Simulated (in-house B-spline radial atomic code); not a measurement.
## Pu II (Pu+): [Rn] (5f5/2)6 7s1

All numbers are computed (Dirac-Hartree-Fock, average of the jj configuration; Fermi nucleus of rms radius 5.8948 fm) with a radial B-spline atomic code at the basis-set limit, not measured.

Z_r = [3n² - l(l+1)]/(2<r>); Z_e = n√(-2ε); the last column is Slater's effective charge. Values are occupation-weighted means over j. An effective charge above Z reflects the relativistic contraction of the inner shells.

```
shell  electrons   ε (eV)  <r> (bohr)     Z_r    Z_e  Slater
   1s          2  -122690     0.01323  113.41  94.96   93.70
   2s          2   -23299     0.05468  109.74  82.76   89.85
   2p          6   -19614     0.05117   97.71  75.94   89.85
   3s          2    -6011      0.1424   94.83  63.06   82.75
   3p          6  -4963.2      0.1462   85.51  57.30   82.75
   3d         10  -3911.8      0.1348   77.91  50.87   72.85
   4s          2  -1599.6      0.3089   77.69  43.37   66.25
   4p          6  -1247.3      0.3308   69.53  38.30   66.25
   4d         10   -850.8      0.3452   60.83  31.63   54.85
   4f         14  -456.86      0.3402   52.90  23.18   43.45
   5s          2  -375.49      0.6445   58.18  26.27   36.35
   5p          6  -261.37      0.7198   50.71  21.91   36.35
   5d         10   -126.7      0.8494   40.62  15.26   22.85
   6s          2  -64.687       1.449   37.28  13.08   11.15
   6p          6  -34.896       1.777   29.82   9.61   11.15
   5f          6  -14.541       1.346   23.39   5.17   14.25
   7s          1  -10.695        4.02   18.28   6.21    3.20
```

The least bound orbital is 7s1/2 at -10.69 eV, and it is also the most diffuse (<r> = 4.02 bohr).

For the 1s electron the small component carries 13.4 % of the norm, the zero-frequency Breit interaction raises the level by 551 eV, self-energy by 382.3 eV, and vacuum polarisation lowers it by 98.31 eV.

The density falls to 0.001 bohr⁻³ at 4.619 bohr; Σ<r²> = 75.041 bohr² gives, by the non-relativistic formula and without the paramagnetism of open shells, a Langevin diamagnetic susceptibility of -59.43×10⁻⁶ cm³/mol.

The calculation behind this needed 1.5 s (wall time) on one thread (processor not recorded).
